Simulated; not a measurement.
Reaction (cleavage of the Al–Si bond): `[CH3][Al]([OH])[SiH2]O` + `O=C/C=C\O` → `[CH3][Al-]1([OH])[O]C=CC=[O+]1` + `O[SiH3]`

Gas-phase electronic energies from the program, PBE0-D4/def2-TZVP geometries. CCSD(T)/CBS adds triple-zeta CCSD(T) − MP2 to the extrapolated MP2 energy (def2 sets, frozen cores). Functionals use def2-TZVPP. B3LYP here is the variant with VWN-RPA as its local correlation; programs differ in this. One conformer a species, not always the lowest.

```csv
level,ΔE (kcal/mol),difference from CCSD(T)/CBS
PBE-D4,-54.8,9.1
B2PLYP,-64.0,-0.1
r2SCAN,-63.0,0.9
B3LYP,-61.8,2.1
HF/def2-TZVPP,-73.1,-9.2
MP2/def2-TZVPP,-65.5,-1.6
MP2/def2-QZVPP,-65.6,-1.7
SCS-MP2/def2-QZVPP,-66.2,-2.3
MP2/CBS(def2),-65.4,-1.5
CCSD/CBS(def2),-65.3,-1.4
CCSD(T)/CBS,-63.9,0
```

Largest T1 diagnostic among the species: 0.018.

In def2-TZVPP, CCSD(T) changes the Hartree–Fock value by +9.2 kcal/mol (the triples alone add +1.4 kcal/mol) and MP2 changes it by +7.7 kcal/mol. The D4 term adds −2.2 kcal/mol with B3LYP and −1.2 kcal/mol with PBE0; it sums over pairs of atoms, weighted by their polarisabilities, and B3LYP, whose exchange is more repulsive, gets the larger term.

CCSD(T)/CBS has its own doubt, a few kJ/mol and more with outer-core shells, so smaller differences from it don't rank the levels.

Wall times of runs on species here: PBE0-D4/def2-TZVP vibrational analysis (3 runs), 22 s to 3.4 min each. They ran on 2 threads of AMD EPYC 7R13 (where recorded), plus one NVIDIA H100 GPU for one of the runs. Some shared hosts and GPUs; development build.
